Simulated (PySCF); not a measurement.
Cm⁸⁴⁺: ionisation energy

Cm⁸⁴⁺ [Ne] 3s2 (1S) → Cm⁸⁵⁺ [Ne] 3s1 (2S), as a difference of total energies. Computed with PySCF 2.14 in an uncontracted even-tempered set (16 s from 32 bohr⁻², ratio 2.5; 13 p from 42 bohr⁻², ratio 2.5; 4 d from 150 bohr⁻², ratio 2.7; 4 f from 230 bohr⁻², ratio 2.7), with the spin-free X2C one-electron Hamiltonian (Gaussian nucleus). Correlated levels: outer shells: 1s2 frozen; virtual orbitals above 40 to 60 times the deepest correlated orbital energy dropped. The calculations carry no spin-orbit coupling.

```json
{"method": "UHF", "ionisation energy (eV)": "13374.2"}
{"method": "MP2 (outer shells)", "ionisation energy (eV)": "13377.2"}
{"method": "SCS-MP2 (outer shells)", "ionisation energy (eV)": "13377.5"}
{"method": "CCSD (outer shells)", "ionisation energy (eV)": "13377.3"}
{"method": "CCSD(T) (outer shells)", "ionisation energy (eV)": "13377.3"}
```

How much does correlation contribute at CCSD(T) (outer shells)?

13377.3 − (13374.2) = 3.1 eV, measured against UHF.

Breit and QED terms and the two-electron picture change are absent.

For comparison: 13350 ± 200 eV (theoretical estimate listed by NIST; NIST Atomic Spectra Database, ionization energies).
